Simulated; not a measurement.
Ionisation ladder of californium, from Cf LXXXIX to Cf XCVIII. Each ion is in the ground configuration listed by NIST, and IE = E(next ion) - E(this ion), with E = 0 for the bare nucleus. Method: Dirac Kohn-Sham, relativistic LDA (MacDonald-Vosko exchange, VWN5 correlation), spin-unpolarised, spherical densities, finite nucleus; open shells fill j = l - 1/2 first; Fermi nuclear charge, rms radius 5.84 fm (estimated from 0.836 A^(1/3) + 0.57 fm); computed with a radial shooting solver on a logarithmic mesh with Libxc functionals.

| species | configuration | E (hartree) | IE, Delta-SCF (eV) | <r> HOMO (bohr) | IE, NIST (eV) | kind | error (eV) |
|---|---|---|---|---|---|---|---|
| Cf LXXXIX | [Ne] | -21030.6416 | 29011 | 0.0512 | 29000 | theory | +10.6 |
| Cf XC | [He] 2s2 2p5 | -19964.5221 | 29479 | 0.0510 | 29500 | theory | -21.2 |
| Cf XCI | [He] 2s2 2p4 | -18881.1966 | 29949 | 0.0507 | 30000 | theory | -51.4 |
| Cf XCII | [He] 2s2 2p3 | -17780.6048 | 30419 | 0.0505 | 30500 | theory | -80.5 |
| Cf XCIII | [He] 2s2 2p2 | -16662.7099 | 36515 | 0.0399 | 36500 | theory | +15.4 |
| Cf XCIV | [He] 2s2 2p1 | -15320.7948 | 37120 | 0.0397 | 37100 | theory | +19.8 |
| Cf XCV | [He] 2s2 | -13956.6668 | 37936 | 0.0496 | 37900 | theory | +36.1 |
| Cf XCVI | [He] 2s1 | -12562.5391 | 38381 | 0.0494 | 38444 | theory | -62.4 |
| Cf XCVII | [He] | -11152.0584 | 150663 | 0.0124 | 150593 | theory | +70.1 |
| Cf XCVIII | 1s1 | -5615.2929 | 152800 | 0.0123 | 153124 | theory | -324.1 |

Reference values: NIST Atomic Spectra Database (exp. = measured, semi-emp. = semi-empirical, theory = theoretical value adopted there). Errors are taken from the NIST values before rounding. The ionisation energy per charge of the ion left behind rises most, in proportion, at Cf XCVII ([He]), from 399.80 to 1553.2 eV. Spin polarisation and multiplet splitting are left out, so open shells lie too high by an amount that depends on their filling.

Beside tabulated values, note that spin-unpolarised runs miss the spin-polarisation part of the exchange energy of open shells.

Time and hardware: 10 timed runs behind this needed 0.01 to 0.04 s of wall time each (median 0.03 s), on one thread (processor not recorded).
